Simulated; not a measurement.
All-electron atom: Hg3+ in [Xe] 4f14 5d9 (the NIST ground configuration). Method: Dirac Kohn-Sham, exchange-only PBE, spin-unpolarised, spherical densities, finite nucleus; open shells are shared between the two j in proportion to 2j + 1; Fermi nuclear charge, rms radius 5.4648 fm; computed with a radial shooting solver on a logarithmic mesh with Libxc functionals.

Normalised radial functions P(r) = r R(r) (large component), r in bohr:

r           4f5/2    5d3/2
0.0007259  0.0000   0.0000
0.0009604  0.0000   0.0000
0.001281   0.0000   0.0000
0.001695   0.0000   0.0001
0.002243   0.0000   0.0001
0.002991   0.0000   0.0003
0.003957   0.0000   0.0005
0.005278   0.0000   0.0011
0.006984   0.0000   0.0022
0.009315   0.0001   0.0044
0.01232    0.0004   0.0086
0.01631    0.0010   0.0168
0.02175    0.0026   0.0326
0.02878    0.0068   0.0598
0.03838    0.0175   0.1058
0.05079    0.0421   0.1708
0.06774    0.0976   0.2505
0.08962    0.2055   0.3110
0.1186     0.3960   0.2994
0.1582     0.6935   0.1514
0.2093     1.0475  -0.1217
0.2791     1.3658  -0.4006
0.3693     1.4845  -0.4524
0.4926     1.3292  -0.1539
0.6517     0.9748   0.3565
0.8623     0.5744   0.8004
1.15       0.2563   0.9546
1.522      0.0865   0.8036
2.03       0.0194   0.5039
2.685      0.0028   0.2385
3.582      0.0002   0.0756
4.739      0.0000   0.0149

4f5/2: eigenvalue -130.96 eV, 0 radial nodes, <r> = 0.479 bohr, 90 % of the charge inside 0.766 bohr. 5d3/2: eigenvalue -42.436 eV, 2 radial nodes at r = 0.187, 0.539 bohr, <r> = 1.37 bohr, 90 % of the charge inside 2.07 bohr.

The run behind this needed 0.21 s of wall time on one thread (processor not recorded).
